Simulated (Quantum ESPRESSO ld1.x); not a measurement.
Task: The table gives one normalised radial function P(r) = r R(r) (large component) of Cm+ in [Hg] 5f7 6p5.75 7s2 6d0.25 (r in bohr). Calculated with ld1.x of Quantum ESPRESSO 7.5: Dirac Kohn-Sham, relativistic LDA (MacDonald-Vosko exchange, VWN5 correlation), spin-unpolarised, spherical densities, point nucleus; open shells are shared between the two j in proportion to 2j + 1.

| r | P |
|---|---|
| 0.0007433 | 0.0000 |
| 0.001065 | 0.0000 |
| 0.001515 | 0.0000 |
| 0.002171 | 0.0000 |
| 0.003088 | 0.0000 |
| 0.00439 | 0.0001 |
| 0.006293 | 0.0003 |
| 0.008948 | 0.0008 |
| 0.01272 | 0.0020 |
| 0.01824 | 0.0049 |
| 0.02593 | 0.0108 |
| 0.03717 | 0.0217 |
| 0.05285 | 0.0369 |
| 0.07514 | 0.0491 |
| 0.1077 | 0.0400 |
| 0.1531 | -0.0048 |
| 0.2178 | -0.0599 |
| 0.3121 | -0.0534 |
| 0.4438 | 0.0376 |
| 0.6361 | 0.1063 |
| 0.9045 | 0.0347 |
| 1.286 | -0.1209 |
| 1.843 | -0.2120 |
| 2.621 | -0.1438 |
| 3.757 | 0.0749 |
| 5.342 | 0.3155 |
| 7.596 | 0.3926 |
| 10.89 | 0.2645 |
| 15.48 | 0.0999 |
| 22.01 | 0.0180 |
| 31.55 | 0.0010 |

Which n and l does it have? It may be an empty orbital.

Result: n = 7, l = 2: the number of nodes gives n - l - 1 = 4, the rise at small r points to l (this Dirac orbital starts as r^gamma with gamma = sqrt((l + 1)^2 - (Z/c)^2) = 2.92; the j = 5/2 orbital of l + 1 starts with the same power, but with a smaller coefficient, and then steepens), and the extent must fit the shell. The curve is that of 7d5/2; the two j differ most near the nucleus, where j = l - 1/2 has the larger amplitude, and in heavy atoms j = l - 1/2 is also the more compact. 7d5/2 (empty): eigenvalue -2.078 eV, 4 radial nodes at r = 0.149, 0.392, 0.983, 3.38 bohr, <r> = 8.17 bohr, 90 % of the charge inside 12.1 bohr.

The calculation behind this took 1.2 s of wall time on one thread (processor not recorded).
